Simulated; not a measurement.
Cost and result up the ladder for Au(CO)I (AuCIO) (4 atoms). The state is a singlet with charge 0. Geometry: PBE0-D4/def2-SVP.

```
atom   x (Å)   y (Å)   z (Å)
 Au1   0.575   0.101  -0.170
  C2  -1.248  -0.217   0.368
  O3  -2.318  -0.404   0.683
  I4   2.990   0.520  -0.881
```

The program on 2 threads of Intel Xeon Platinum 8375C on a shared host. Times are rough, and most runs start from the orbitals of an earlier one. ωB97X-V/def2-TZVP serves as the yardstick here, not as an exact answer. Differences are given only for rows in sets of like size (and for xTB, whose basis is part of the method), since another set adds its own error. Binding counts from free atoms at the same level (Au doublet, C triplet, O triplet, I doublet; other spins of the atoms weren't run), without zero-point energy or a counterpoise term.

In the def2 sets Au, I take a core potential; there is no spin–orbit coupling. LC-ωPBE has ω = 0.4 bohr⁻¹. B3LYP takes the VWN-RPA correlation. Correlated methods freeze 6 core orbitals; core or outer-core shells of Au, I are correlated, in sets that lack core-valence functions.

Correlated methods converge slowly with the basis (MP2 moves by 0.12 eV from def2-TZVP to def2-QZVPP here).

| level | functions | wall time |
| --- | --- | --- |
| LDA (SPW92)/def2-TZVP | 152 | 1.6 s |
| revPBE-D4/def2-TZVP | 152 | 2.3 s |
| HF/def2-TZVP | 152 | 3.1 s |
| LC-ωPBE/def2-TZVP | 152 | 3.2 s |
| B3LYP-D4/def2-TZVP | 152 | 3.4 s |
| CAM-B3LYP-D4/def2-TZVP | 152 | 3.5 s |
| PBE0-D4/def2-TZVP (with forces) | 152 | 4.1 s |
| BHLYP-D4/def2-TZVP | 152 | 4.3 s |
| r2SCAN0-D4/def2-TZVP | 152 | 5.5 s |
| B2PLYP/def2-TZVP | 152 | 6.5 s |
| PBE-QIDH/def2-TZVP | 152 | 6.5 s |
| ωB97X-V/def2-TZVP | 152 | 7.5 s |
| PBE0-D4/def2-QZVPP | 284 | 8.5 s |
| CCSD(T)/def2-TZVPP | 168 | 2.2 min |

Question: Estimate what each level gives for the binding energy per atom (eV).

Answer: 
```csv
level,binding energy per atom (eV),difference from ωB97X-V/def2-TZVP (eV),remarks
LDA (SPW92)/def2-TZVP,4.72,0.87,–
revPBE-D4/def2-TZVP,3.92,0.07,–
HF/def2-TZVP,2.43,-1.42,–
LC-ωPBE/def2-TZVP,3.84,-0.01,–
B3LYP-D4/def2-TZVP,3.79,-0.06,–
CAM-B3LYP-D4/def2-TZVP,3.81,-0.04,–
PBE0-D4/def2-TZVP (with forces),3.87,0.03,–
BHLYP-D4/def2-TZVP,3.52,-0.32,–
r2SCAN0-D4/def2-TZVP,3.75,-0.10,–
B2PLYP/def2-TZVP,3.83,-0.01,test for broken spin undecided
PBE-QIDH/def2-TZVP,3.86,0.02,test for broken spin undecided
ωB97X-V/def2-TZVP,3.85,0.00,–
PBE0-D4/def2-QZVPP,3.90,–,–
CCSD(T)/def2-TZVPP,3.79,-0.06,test for broken spin undecided
```
